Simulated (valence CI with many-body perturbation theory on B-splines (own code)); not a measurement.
# No LXXX: E2, M1 decay

Calculated by valence CI with perturbative core correlation (CI+MBPT): five valence electrons over a frozen Dirac-Fock core [Ar], a basis of 7 s, 7 p, 8 d, 6 f, 4 g, 1 h functions for each j, with the one-electron correlation potential Σ1, the two-electron term Σ2, the three-electron term Σ3, Breit, model QED; selected CI, second order for the rest (own B-spline code, finite nucleus).

The last digits are not significant, and no measured levels were compared; by estimate large intervals hold to a few tenths of a per cent, small ones and those within an open d or f shell to about a per cent. The list stops below the first excitations out of the core. Only levels of the ground parity were solved; by the run's estimate the other parity begins above the list, which can be wrong where configurations are misplaced.

Lines 1 to 14 of 14 in falling wavelength, among levels below 388.40 eV, chosen from the decays that carry over 1 % of a level's rate. Wavelengths and rates use the calculated energies. Electric multipoles are in the length gauge, E1 and E2 with the static RPA response of the core. Weak lines are less certain than strong ones. Lines between different terms over intervals too small for the method are left out, as are lines whose strength nearly cancels. The highest levels of a list are the least certain.

Levels are named by their leading jj configuration (3d3/2^4 stands for four electrons in 3d with j = 3/2), which in mixed levels can hold well under half, so a name can repeat and another be missing. Letters in brackets count levels of one name in rising energy.

```tsv
λ vac (Å)	Upper	Lower	Type	A (s⁻¹)	Branch %
1213	(3d3/2^3 3d5/2^2) J=9/2	(3d3/2^3 3d5/2^2) J=7/2 [a]	M1	3.93e+03	3.8
1133	(3d3/2^3 3d5/2^2) J=9/2	(3d3/2^3 3d5/2^2) J=11/2	M1	4.41e+03	4.3
538.9	(3d3/2^3 3d5/2^2) J=1/2	(3d3/2^3 3d5/2^2) J=3/2 [a]	M1	9.30e+04	23.8
378.6	(3d3/2^3 3d5/2^2) J=5/2 [b]	(3d3/2^3 3d5/2^2) J=5/2 [a]	M1	9.18e+04	3.6
40.81	(3d3/2^3 3d5/2^2) J=5/2 [a]	(3d3/2^4 3d5/2) J=5/2	M1	4.05e+08	100.0
38.89	(3d3/2^3 3d5/2^2) J=7/2 [a]	(3d3/2^4 3d5/2) J=5/2	M1	1.65e+08	99.9
38.31	(3d3/2^3 3d5/2^2) J=3/2 [a]	(3d3/2^4 3d5/2) J=5/2	M1	3.46e+08	100.0
37.69	(3d3/2^3 3d5/2^2) J=9/2	(3d3/2^4 3d5/2) J=5/2	E2	9.43e+04	91.9
36.84	(3d3/2^3 3d5/2^2) J=5/2 [b]	(3d3/2^4 3d5/2) J=5/2	M1	2.11e+06	82.8
36.84	(3d3/2^3 3d5/2^2) J=5/2 [b]	(3d3/2^4 3d5/2) J=5/2	E2	3.40e+05	13.4
36.22	(3d3/2^3 3d5/2^2) J=7/2 [b]	(3d3/2^4 3d5/2) J=5/2	M1	1.09e+07	99.8
35.76	(3d3/2^3 3d5/2^2) J=1/2	(3d3/2^4 3d5/2) J=5/2	E2	2.98e+05	76.2
33.11	(3d3/2^3 3d5/2^2) J=3/2 [b]	(3d3/2^4 3d5/2) J=5/2	M1	1.45e+07	97.3
33.11	(3d3/2^3 3d5/2^2) J=3/2 [b]	(3d3/2^4 3d5/2) J=5/2	E2	1.94e+05	1.3
```

Cost: the run behind this took 64 s of wall time on one thread of Arm Neoverse V2. The host was shared with other jobs.
